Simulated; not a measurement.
Two isomers of CH6BNOS: A = `COB(N)S`, B = `BOC(N)S`.

Isolated molecules relaxed with PBE0-D4/def2-TZVP; ΔE leaves out vibrations. CBS: MP2 limit from def2 TZ/QZ plus the TZ coupled-cluster correction, frozen cores. DFT in def2-TZVPP. B3LYP here is the variant with VWN-RPA as its local correlation; programs differ in this. One conformer a species, not always the lowest.

Q: Which isomer does CCSD(T)/CBS put lower? Give the gap. (Estimate.)

A: the program gave: A, by 251.4 kJ/mol.

Q: Give E(B) − E(A) in kJ/mol with MP2/def2-TZVPP, B2PLYP, HF/def2-TZVPP, PBE-D4, PBE0-D4, B3LYP-D4, CCSD/def2-TZVPP. (An estimate is asked.)

A: Computed: MP2/def2-TZVPP 255.0, B2PLYP 252.4, HF/def2-TZVPP 257.0, PBE-D4 247.6, PBE0-D4 254.6, B3LYP-D4 251.6, CCSD/def2-TZVPP 252.2. None reverses the order clearly.

Largest T1 diagnostic: 0.014.

From PBE to PBE0 (25 % exact exchange), in def2-TZVPP and without D4, E(B) − E(A) moves by +7.0 kJ/mol.

Wall-clock times of runs on species here (11 atoms): PBE-D4/def2-TZVPP single point (2 runs), 2.5 s each; CCSD(T)/def2-TZVPP single point (2 runs), 2.5 to 2.6 min each. They ran on 4 threads of Arm Neoverse V1. The hosts were shared, and the program was a development build.
